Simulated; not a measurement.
Consider the substitution at a C–Si bond: `CC#C[SiH2]C` + `FB(F)[SeH]` → `C[Se]B(F)F` + `CC#C[SiH3]`.

Computed with an electronic-structure code on PBE0-D4/def2-TZVP structures; ΔE is electronic, products minus reactants. CBS: MP2 limit from def2 TZ/QZ plus the TZ coupled-cluster correction, frozen cores. DFT in def2-TZVPP. B3LYP here is the variant with VWN-RPA as its local correlation; programs differ in this. For Se outer-core shells are correlated without core-valence functions, which leaves a few kJ/mol of doubt a bond. Scalar relativity is left out up to krypton. One conformer a species, not always the lowest.

`CC#C[SiH2]C`:

Cartesian coordinates in Å:
```
C -2.813 0.916 -0.401
C -1.385 0.698 -0.296
C -0.192 0.519 -0.210
Si 1.599 0.231 -0.070
C 1.944 -1.473 0.611
H -3.085 1.899 -0.008
H -3.365 0.160 0.162
H -3.138 0.866 -1.444
H 2.212 0.383 -1.418
H 2.180 1.272 0.821
H 1.499 -1.588 1.602
H 3.020 -1.643 0.695
H 1.525 -2.240 -0.043
```

`FB(F)[SeH]`:

Cartesian coordinates in Å:
```
F 1.088 1.430 0.428
B 0.304 0.505 -0.085
F -0.051 0.614 -1.348
Se -0.283 -0.963 1.042
H -1.059 -1.587 -0.036
```

`C[Se]B(F)F`:

Z-matrix (Å, degrees):
```
C
Se 1 1.952
H 1 1.087 2 110.0
H 1 1.088 2 106.3 3 -118.9
H 1 1.087 2 110.0 3 122.1
B 2 1.932 1 98.2 3 -59.8
F 6 1.319 2 119.8 1 -179.9
F 6 1.321 2 122.2 1 0.1
```

`CC#C[SiH3]`:

Cartesian coordinates in Å:
```
C 1.028 -0.033 -1.983
C 0.361 -0.013 -0.699
C -0.196 0.004 0.374
Si -1.029 0.033 1.985
H 1.537 0.916 -2.171
H 0.311 -0.199 -2.791
H 1.774 -0.831 -2.021
H -1.189 -1.351 2.498
H -2.370 0.657 1.851
H -0.225 0.818 2.956
```

| level | ΔE (eV) |
| --- | --- |
| B3LYP | 0.46 |
| HF/def2-TZVPP | 0.46 |
| CCSD(T)/def2-TZVPP | 0.46 |
| CCSD/CBS(def2) | 0.48 |

(1) What does CCSD(T)/CBS give? (Best estimate.)

Largest T1 diagnostic among the species: 0.012.

## Answers

(1) The calculation gave: +0.48 eV. The listed levels differ from it by -0.02, -0.02, -0.02, 0.00 eV.

CCSD(T)/CBS has its own doubt, a few kJ/mol and more with outer-core shells, so smaller differences from it don't rank the levels.

Wall-clock times of runs on species here (5 to 13 atoms): PBE0-D4/def2-TZVPP single point (4 runs), 1.4 to 3.3 s each; PBE0-D4/def2-TZVP relaxation (4 runs), 15 to 24 s each; PBE0-D4/def2-TZVP vibrational analysis (3 runs), 52 s to 2.7 min each; CCSD(T)/def2-TZVPP single point (4 runs), 28 s to 2.3 min each. They ran on 2 to 4 threads of Arm Neoverse V1 or Arm Neoverse V2 (where recorded). Some hosts were shared, and the program was a development build.
